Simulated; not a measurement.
The numbers below are computed, except where a source is named.
Fr, 87 electrons, occupied as [Hg] 6p5.75 7s1 7p0.25 (fractional occupations, a model configuration).

Code: a radial shooting solver on a logarithmic mesh with Libxc functionals. Model: scalar-relativistic Kohn-Sham, PBE, spin-polarised, spherical densities, point nucleus; open shells are filled with parallel spins first (spin-orbit coupling, left out, can overturn this in heavy ions).

Energy parts (eV):
| part | energy |
|---|---|
| total | -660107.33 |
| kinetic | 760661.48 |
| electron-nucleus | -1658683.09 |
| Hartree | 249555.70 |
| exchange-correlation | -11641.42 |

Orbitals (lengths in bohr, moments of r in powers of bohr; <r^-3> diverges for s and p1/2; r(max) is where P^2 peaks):
[
 {"orbital": "1s up", "occ.": "1", "eigenvalue (eV)": "-101421.7", "r(max)": "0.008941", "<r^-3>": "-", "<r^2>": "0.0003051"},
 {"orbital": "1s down", "occ.": "1", "eigenvalue (eV)": "-101421.7", "r(max)": "0.008941", "<r^-3>": "-", "<r^2>": "0.0003051"},
 {"orbital": "2s up", "occ.": "1", "eigenvalue (eV)": "-18554.71", "r(max)": "0.05249", "<r^-3>": "-", "<r^2>": "0.004594"},
 {"orbital": "2s down", "occ.": "1", "eigenvalue (eV)": "-18554.71", "r(max)": "0.05249", "<r^-3>": "-", "<r^2>": "0.004594"},
 {"orbital": "2p up", "occ.": "3", "eigenvalue (eV)": "-15676.80", "r(max)": "0.04426", "<r^-3>": "37620", "<r^2>": "0.004006"},
 {"orbital": "2p down", "occ.": "3", "eigenvalue (eV)": "-15676.79", "r(max)": "0.04426", "<r^-3>": "37620", "<r^2>": "0.004006"},
 {"orbital": "3s up", "occ.": "1", "eigenvalue (eV)": "-4577.925", "r(max)": "0.1482", "<r^-3>": "-", "<r^2>": "0.02945"},
 {"orbital": "3s down", "occ.": "1", "eigenvalue (eV)": "-4577.919", "r(max)": "0.1482", "<r^-3>": "-", "<r^2>": "0.02945"},
 {"orbital": "3p up", "occ.": "3", "eigenvalue (eV)": "-3767.237", "r(max)": "0.1497", "<r^-3>": "8928", "<r^2>": "0.03102"},
 {"orbital": "3p down", "occ.": "3", "eigenvalue (eV)": "-3767.230", "r(max)": "0.1497", "<r^-3>": "8928", "<r^2>": "0.03102"},
 {"orbital": "3d up", "occ.": "5", "eigenvalue (eV)": "-3005.122", "r(max)": "0.1221", "<r^-3>": "1039", "<r^2>": "0.02575"},
 {"orbital": "3d down", "occ.": "5", "eigenvalue (eV)": "-3005.115", "r(max)": "0.1221", "<r^-3>": "1039", "<r^2>": "0.02575"},
 {"orbital": "4s up", "occ.": "1", "eigenvalue (eV)": "-1108.645", "r(max)": "0.3315", "<r^-3>": "-", "<r^2>": "0.1382"},
 {"orbital": "4s down", "occ.": "1", "eigenvalue (eV)": "-1108.635", "r(max)": "0.3315", "<r^-3>": "-", "<r^2>": "0.1382"},
 {"orbital": "4p up", "occ.": "3", "eigenvalue (eV)": "-843.4325", "r(max)": "0.3519", "<r^-3>": "2272", "<r^2>": "0.1597"},
 {"orbital": "4p down", "occ.": "3", "eigenvalue (eV)": "-843.4219", "r(max)": "0.3519", "<r^-3>": "2272", "<r^2>": "0.1597"},
 {"orbital": "4d up", "occ.": "5", "eigenvalue (eV)": "-556.7411", "r(max)": "0.3561", "<r^-3>": "237.7", "<r^2>": "0.1764"},
 {"orbital": "4d down", "occ.": "5", "eigenvalue (eV)": "-556.7291", "r(max)": "0.3561", "<r^-3>": "237.7", "<r^2>": "0.1764"},
 {"orbital": "4f up", "occ.": "7", "eigenvalue (eV)": "-245.5443", "r(max)": "0.3143", "<r^-3>": "51.09", "<r^2>": "0.1863"},
 {"orbital": "4f down", "occ.": "7", "eigenvalue (eV)": "-245.5314", "r(max)": "0.3143", "<r^-3>": "51.09", "<r^2>": "0.1863"},
 {"orbital": "5s up", "occ.": "1", "eigenvalue (eV)": "-223.1527", "r(max)": "0.7037", "<r^-3>": "-", "<r^2>": "0.6283"},
 {"orbital": "5s down", "occ.": "1", "eigenvalue (eV)": "-223.1271", "r(max)": "0.7038", "<r^-3>": "-", "<r^2>": "0.6283"},
 {"orbital": "5p up", "occ.": "3", "eigenvalue (eV)": "-144.9091", "r(max)": "0.7826", "<r^-3>": "485.0", "<r^2>": "0.8070"},
 {"orbital": "5p down", "occ.": "3", "eigenvalue (eV)": "-144.8820", "r(max)": "0.7826", "<r^-3>": "485.1", "<r^2>": "0.8068"},
 {"orbital": "5d up", "occ.": "5", "eigenvalue (eV)": "-58.9855", "r(max)": "0.9070", "<r^-3>": "38.27", "<r^2>": "1.221"},
 {"orbital": "5d down", "occ.": "5", "eigenvalue (eV)": "-58.9357", "r(max)": "0.9070", "<r^-3>": "38.31", "<r^2>": "1.219"},
 {"orbital": "6s up", "occ.": "1", "eigenvalue (eV)": "-29.7614", "r(max)": "1.578", "<r^-3>": "-", "<r^2>": "3.465"},
 {"orbital": "6s down", "occ.": "1", "eigenvalue (eV)": "-29.5678", "r(max)": "1.577", "<r^-3>": "-", "<r^2>": "3.451"},
 {"orbital": "6p up", "occ.": "3", "eigenvalue (eV)": "-13.3981", "r(max)": "1.932", "<r^-3>": "61.38", "<r^2>": "5.712"},
 {"orbital": "6p down", "occ.": "2.75", "eigenvalue (eV)": "-13.1174", "r(max)": "1.928", "<r^-3>": "62.12", "<r^2>": "5.645"},
 {"orbital": "7s up", "occ.": "1", "eigenvalue (eV)": "-2.8590", "r(max)": "4.472", "<r^-3>": "-", "<r^2>": "30.86"},
 {"orbital": "7p up", "occ.": "0.25", "eigenvalue (eV)": "-1.0251", "r(max)": "6.399", "<r^-3>": "3.611", "<r^2>": "69.65"}
]

The highest occupied level is 7p up at -1.025 eV. Summed over all electrons, <r^2> = 112.3 bohr^2, which gives a Langevin (diamagnetic) susceptibility term of -88.9 x 10^-6 cm^3/mol. The density falls to 0.001 e/bohr^3 at r = 5.02 bohr.

Timing: the calculation behind this took 0.28 s of wall time on one thread (processor not recorded).
